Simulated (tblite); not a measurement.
C4H9Si (doublet state).
Bonds: Si1–C2, C2–C3, C3–C4, C4–C5, C2–C5. Hydrogens: H6, H7, H8 on Si1; H9, H10 on C3; H11, H12 on C4; H13, H14 on C5.

Structure optimised with GFN2-xTB, isolated species. This method treats the open shell by occupation alone, without spin polarisation.

Task: Give the optimised bond lengths and angles.

Result: 
| bond | length (Å) | order |
| --- | --- | --- |
| Si1–C2 | 1.841 | single |
| C2–C3, C2–C5 | 1.496 | single |
| C3–C4, C4–C5 | 1.538 | single |
| Si1–H6, Si1–H7, Si1–H8 | 1.469 | single |
| C3–H9 and 3 like bonds | 1.093 | single |
| C4–H11, C4–H12 | 1.088 | single |

Bonds in one row agree within 0.01 Å and their mean is given. Orders are formal, as drawn. A selection of angles:
| angle | degrees |
| --- | --- |
| C2–Si1–H6 | 108.5 |
| C2–Si1–H7 | 112.4 |
| C2–Si1–H8 | 109.3 |
| H6–Si1–H7 | 108.3 |
| H6–Si1–H8 | 110.7 |
| Si1–C2–C3 | 134.0 |
| C3–C2–C5 | 92.4 |
| C2–C3–C4 | 89.2 |
| C2–C3–H9 | 114.8 |
| C4–C3–H9 | 115.0 |
| H9–C3–H10 | 107.2 |
| C3–C4–C5 | 89.2 |
| C3–C4–H11 | 114.5 |
| C3–C4–H12 | 114.5 |
| H11–C4–H12 | 108.9 |

Torsions: Si1–C2–C3–C4 178° (antiperiplanar); C2–C3–C4–C5 -1° (synperiplanar); C3–C4–C5–C2 1° (synperiplanar); Si1–C2–C5–C4 -178° (antiperiplanar). The mirror-image conformer, all signs reversed, is as good.

C2 (carbon bonded to 2 C and Si) is planar (angles 134.0°, 133.6° and 92.4°, sum 359.9°, 0.02 Å off the plane of its three neighbours). The 5 heavy atoms lie in one plane (0.009 Å rms). The 4-membered ring C2–C3–C4–C5 has internal angles of 89.2° to 92.4° (sum 360°, against 360° for a flat polygon); it is planar, 0.00 Å rms from its mean plane, widest ring torsion 1°. Si1 (silicon bonded to C and 3 H) is tetrahedral (angles from 107.6° to 112.4°). The C–C distances run from 1.496 Å (C2–C5, drawn single) to 1.538 Å (C3–C4, drawn single), a spread of 0.042 Å.

Point group: near Cs, missed by 0.32 Å at most; the miss may be what the optimiser left on a soft mode. Its lowest GFN2-xTB frequency is 13 cm⁻¹, too small to tell a flat minimum from a shallow saddle.

These are computed values.

Wall times with 14 atoms in the input: GFN2-xTB harmonic vibrations run, 0.32 s; GFN2-xTB geometry optimisation, 0.36 s. They ran on one thread of Arm Neoverse V1. This isn't a like-for-like benchmark. The hosts were shared with other jobs, which can slow a run.
